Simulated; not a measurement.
Reactions of CH$_{8}$SeSi$_{2}$ (`C[SiH2][SiH2][SeH]`).

Computed with an electronic-structure code on PBE0-D4/def2-TZVP structures; ΔE is electronic, products minus reactants. CCSD(T)/CBS is the MP2 limit (def2-TZVPP, def2-QZVPP) plus CCSD(T) − MP2 in def2-TZVPP, frozen cores. This one scheme is used for every species, atoms too. Functionals use def2-TZVPP. Open shells (•) are unrestricted, without spin–orbit coupling. Spin–orbit coupling would lower the free atoms: a little for C, Si; clearly for Se. Elements past krypton have def2 core potentials. For Ga, Se, Te outer-core shells are correlated without core-valence functions, so the limit isn't a true one: a few kJ/mol of doubt a bond, and 10 to 20 or more in all where bonds break to atoms. Scalar relativity is left out up to krypton. Each species was taken in one conformer, which may not be the lowest.

```csv
reaction,B2PLYP (kJ/mol),ωB97M-V (kJ/mol),r2SCAN-D4 (kJ/mol)
`C[SiH2][SiH2][SeH]` → C• + 8 H• + Se• + 2 Si•,3727,3782,3794
`C[SiH2][SiH2][SeH]` + `OB(O)S` → `C[SiH2]SB(O)O` + `[SiH3][SeH]`,-67,-70,-64
`C[SiH2][SiH2][SeH]` + `BCC[SiH3]` → `BCC[SiH2]C` + `[SiH3][SiH2][SeH]`,0,-1,2
`C[SiH2][SiH2][SeH]` + H₂O → `O[SiH2][SeH]` + `C[SiH3]`,-100,-96,-89
`C[SiH2][SiH2][SeH]` + `OCF` → `FCO[SiH2][SeH]` + `C[SiH3]`,-95,-94,-85
`C[SiH2][SiH2][SeH]` + `O=C[SeH]` → `C[SiH2][Se]C=O` + `[SiH3][SeH]`,-61,-61,-56
`C[SiH2][SiH2][SeH]` + `CBS` → `CBS[SiH2]C` + `[SiH3][SeH]`,-53,-54,-48
`C[SiH2][SiH2][SeH]` + `[SH][GaH2]` → `C[SiH2][S][GaH2]` + `[SiH3][SeH]`,-60,-63,-57
`C[SiH2][SiH2][SeH]` + H–F → `C[SiH2][SiH2]F` + H₂Se,-65,-59,-56
`C[SiH2][SiH2][SeH]` + H₂Te → `[SeH][SiH2][TeH]` + `C[SiH3]`,-59,-57,-53
```

(1) Give the CCSD(T)/CBS values in the same order. (An estimate is asked.)

Largest T1 diagnostic: 0.015, for `O=C[SeH]`.

Results:

(1) The program gave: 3798, -66, 1, -87, -89, -61, -52, -62, -50, -60 kJ/mol.

Wall times of runs on species here (2 to 16 atoms): PBE0-D4/def2-TZVPP single point (23 runs), 0.15 to 6.5 s each on 2 to 4 threads, plus one NVIDIA H100 GPU for one of the runs; PBE0-D4/def2-TZVP vibrational analysis (17 runs), 0.8 s to 4.5 min each on 2 to 4 threads, plus one NVIDIA H100 GPU for one of the runs. They ran on various AMD EPYC, Arm Neoverse and Intel Xeon processors (where recorded). Some hosts and some GPUs were shared with other jobs. The program was a development build.
